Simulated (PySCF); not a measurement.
SMILES C[SiH2]C[SiH2]N(C)C (C₄H₁₅NSi₂) (GFN2-xTB optimised geometry):

```
22

Si    -0.419     0.542    -3.152
C     -1.090    -0.470    -4.615
C     -0.833    -0.341    -1.528
Si    -0.238     0.602     0.000
N     -0.968    -0.089     1.399
C     -1.142    -1.509     1.573
C     -0.883     0.599     2.661
H     -1.027     1.878    -3.172
H      1.036     0.680    -3.292
H     -0.657    -1.466    -4.643
H     -2.169    -0.584    -4.558
H     -0.863     0.012    -5.561
H     -1.910    -0.492    -1.465
H     -0.384    -1.334    -1.546
H     -0.706     1.992     0.000
H      1.239     0.602     0.000
H     -2.049    -1.702     2.153
H     -0.297    -1.962     2.107
H     -1.239    -1.992     0.605
H     -1.775     0.390     3.260
H     -0.004     0.287     3.239
H     -0.818     1.670     2.489
```

Calculation: CAM-B3LYP/def2-SVP (PySCF).

Task: What are the frontier orbital energies and the dipole moment?

Result: HOMO-2 -10.32 eV, HOMO-1 -9.61 eV, HOMO -7.47 eV, LUMO 2.22 eV, LUMO+1 2.34 eV; dipole moment 1.31 D.

On the same geometry PySCF 2.14.0 with PBE/def2-SVP gives HOMO-2 -7.61 eV, HOMO-1 -7.01 eV, HOMO -4.78 eV, LUMO 0.27 eV, LUMO+1 0.51 eV; dipole moment 1.40 D.

Meta-Löwdin charges at CAM-B3LYP/def2-SVP: Si1 0.66, C2 -0.53, C3 -0.66, Si4 0.77, N5 -0.44, C6 -0.18, C7 -0.18, H8 -0.12, H9 -0.12, H10 0.11, H11 0.11, H12 0.11, H13 0.12, H14 0.11, H15 -0.13, H16 -0.16, H17 0.09, H18 0.07, H19 0.10, H20 0.09, H21 0.07, H22 0.10.
